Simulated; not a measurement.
Reactions of C₃H₆OSi, SMILES `C#COC[SiH3]`.

Calculated with an electronic-structure code (gas phase, PBE0-D4/def2-TZVP geometries, no zero-point term in ΔE). CCSD(T)/CBS is the MP2 limit (def2-TZVPP, def2-QZVPP) plus CCSD(T) − MP2 in def2-TZVPP, frozen cores. This one scheme is used for every species. def2 core potentials past Kr. For Sn outer-core shells are correlated without core-valence functions, which leaves a few kJ/mol of doubt a bond. One conformer a species, not always the lowest.

| reaction | CCSD/CBS(def2) (kJ/mol) |
| --- | --- |
| `C#COC[SiH3]` + `OCO` → `OCOC[SiH3]` + `C#CO` | 3 |
| `C#COC[SiH3]` + `NCS` → `[SiH3]NCS` + `C#COC` | -72 |
| `C#COC[SiH3]` + `CC1(F)C=C1` → `FC1([SiH3])C=C1` + `C#COCC` | -8 |
| `C#COC[SiH3]` + `N[SiH2]S` → `[SiH3]N[SiH2]S` + `C#COC` | -81 |
| `C#COC[SiH3]` + `[OH][Sn][OH]` → `[OH][Sn][O][SiH3]` + `C#COC` | -131 |
| `C#COC[SiH3]` + `OCO` → `OCO[SiH3]` + `C#COC` | -98 |
| `C#COC[SiH3]` + `OB(S)S` → `[SiH3]OB(S)S` + `C#COC` | -114 |
| `C#COC[SiH3]` + `BO` → `BOC[SiH3]` + `C#CO` | 5 |
| `C#COC[SiH3]` + H₂ → `C#COC` + SiH₄ | -47 |
| `C#COC[SiH3]` + `CO[SiH2]S` → `CO[SiH]([SiH3])S` + `C#COC` | -28 |

Q: Give the CCSD(T)/CBS values in the same order. (An estimate is asked.)

A: the program gave: 3, -71, -9, -80, -128, -95, -111, 6, -42, -29 kJ/mol.

Largest T1 diagnostic: 0.018, for `[OH][Sn][OH]`.

Wall-clock times of runs on species here: PBE0-D4/def2-TZVP vibrational analysis (14 runs), 0.15 s to 10 min each. They ran on 2 to 4 threads of various AMD EPYC and Arm Neoverse processors (where recorded), plus one NVIDIA H100 GPU for one of the runs. Some shared hosts and GPUs; development build.
